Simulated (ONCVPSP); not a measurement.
# What the settings do to the ONCV potential of Th (Z = 90)

Base potential:

```
Element                 : Th
Generator               : ONCVPSP 4.0.1
Type                    : optimised norm-conserving Vanderbilt (ONCV)
Functional              : PBE
Relativity              : scalar-relativistic
Frozen core             : [Xe] 4f14 5d10
Valence charge          : 12
Reference configuration : 6s2 6p6 6d2 7s1 (charge +1)
Partial waves           : 6s+7s: rc 2.90 bohr, ncon 4, nbas 8, qcut 3.6 1/bohr, 2 projectors; 6p: rc 2.30 bohr, ncon 4, nbas 7, qcut 4.9 1/bohr, 3 projectors, debl 1.4 Ha; 6d: rc 2.95 bohr, ncon 4, nbas 9, qcut 2.7 1/bohr, 1 projector; f scattering state at 0.2 Ha: rc 2.60 bohr, ncon 4, nbas 7, qcut 4.6 1/bohr, 2 projectors, debl 0.8 Ha
Local potential         : polynomial inside 2.15 bohr (lpopt 5, dvloc0 2 Ha)
Core correction         : none
```

In the f channel the program set the typed energies aside and used -0.360, 0.440 Ha.

All-electron outer shells of the reference configuration (PBE, scalar-relativistic, ld1.x):

```csv
shell,level (eV),outermost node (bohr),outermost maximum (bohr)
6s,-51.90,0.81,1.42
6p,-29.33,0.93,1.67
7s,-9.46,1.81,3.40
6d,-8.65,1.12,2.37
```

Cutoffs, loose and tight: the cutoffs (Ha) at which the residual kinetic energy of the hardest occupied pseudo-wave falls to 1 and 0.1 mHa per electron. They do not see the model core or the augmentation charge, which bear on the density cutoff. Test errors are all-electron minus pseudo excitation energies from the reference, over the configurations 6s2 6p6 6d2 7s2; 6s2 6p6 6d2 7s0; 6s2 6p6 6d1 7s0; 6s2 6p6 6d2 7s0 7p1. A dash means not determined; rows that change the core or the reference have their own tests.

For the base: The cutoffs count occupied waves only; projector 2 of the f channel, the hardest unoccupied one, needs 32 Ha at the loose tolerance.

| change | outcome | cutoff, loose | cutoff, tight | bound ghosts | GHOST(+) flags above zero | largest test error (meV) |
| --- | --- | --- | --- | --- | --- | --- |
| base | generated, projector energies reset by the program | 9.7 Ha | 23 Ha | none | none | -7.9 |
| f: qcut 4.8 | generated, projector energies reset by the program | 9.7 Ha | 23 Ha | none | none | -7.9 |
| f: rc 2.76 | generated, projector energies reset by the program | 9.7 Ha | 23 Ha | none | none | -7.9 |
| local potential polynomial inside 1.60 bohr (lpopt 4, dvloc0 4 Ha) | generated, projector energies reset by the program | 9.7 Ha | 23 Ha | none | none | -8.0 |
| p: debl 1.85 | generated, projector energies reset by the program | 9.7 Ha | 23 Ha | none | none | -7.9 |

(1) What comes out with this change to the base: s: qcut 4.9; p: qcut 6.7; d: qcut 3.7; f: qcut 6.2?

(2) What comes out with this change to the base: all radii scaled by about 1.20 (s 3.48, p 2.76, d 3.54, f 3.12 bohr); local potential polynomial inside 2.58 bohr (lpopt 5, dvloc0 2 Ha)?

Results:

(1) outcome: generated, projector energies reset by the program; cutoff, loose: 13 Ha; cutoff, tight: 16 Ha; bound ghosts: none; GHOST(+) flags above zero: none; largest test error (meV): -5.4.

(2) outcome: generated, projector energies reset by the program; cutoff, loose: 6.7 Ha; cutoff, tight: 20 Ha; bound ghosts: none; GHOST(+) flags above zero: none; largest test error (meV): +15.

Time and hardware: 7 timed runs behind this needed 4.2 to 4.8 s of wall time each (median 4.2 s), on one thread (processor not recorded).
